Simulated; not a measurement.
The nuclear charge of the californium ion Cf2+ is varied continuously with 96 electrons held in [Rn] 5f10. All-electron calculation, scalar-relativistic Kohn-Sham, r2SCAN, spin-unpolarised, spherical densities, finite nucleus; meta-GGA in the generalised Kohn-Sham scheme; Fermi nuclear charge, rms radius 5.84 fm (estimated from 0.836 A^(1/3) + 0.57 fm). Program: a radial shooting solver on a logarithmic mesh with Libxc functionals. By the Hellmann-Feynman theorem dE/dZ = E(electron-nucleus)/Z, the electronic potential at the nucleus (averaged over a nucleus of fixed radius). The scalar-relativistic energy here is not variational (the density holds large components alone), so the two differ by a part that grows with Z.

| Z | E (hartree) | E(electron-nucleus)/Z (hartree) | HOMO | e(HOMO) (eV) | <r> HOMO (bohr) |
|---|---|---|---|---|---|
| 97.5 | -32481.8056 | -852.205 | 5f | -11.310 | 1.237 |
| 97.6 | -32568.3579 | -853.747 | 5f | -12.617 | 1.224 |
| 97.7 | -32655.0698 | -855.291 | 5f | -13.957 | 1.211 |
| 97.8 | -32741.9417 | -856.836 | 5f | -15.328 | 1.199 |
| 97.9 | -32828.9736 | -858.383 | 5f | -16.729 | 1.188 |
| 98 | -32916.1658 | -859.931 | 5f | -18.158 | 1.177 |
| 98.1 | -33003.5185 | -861.481 | 5f | -19.615 | 1.167 |
| 98.2 | -33091.0318 | -863.034 | 5f | -21.098 | 1.157 |
| 98.3 | -33178.7060 | -864.588 | 5f | -22.606 | 1.147 |
| 98.4 | -33266.5412 | -866.144 | 5f | -24.138 | 1.138 |
| 98.5 | -33354.5378 | -867.701 | 5f | -25.695 | 1.129 |
| 98.6 | -33442.6959 | -869.261 | 5f | -27.275 | 1.120 |
| 98.7 | -33531.0157 | -870.823 | 5f | -28.878 | 1.112 |
| 98.8 | -33619.4975 | -872.387 | 5f | -30.503 | 1.104 |
| 98.9 | -33708.1415 | -873.953 | 5f | -32.149 | 1.096 |
| 99 | -33796.9479 | -875.521 | 5f | -33.817 | 1.088 |

The central difference of E at Z = 98 is -872.724 hartree, to compare with the third column; the second derivative is -16 hartree.

Timing: 16 timed runs behind this took 0.17 to 0.18 s of wall time each (median 0.18 s), on one thread (processor not recorded).
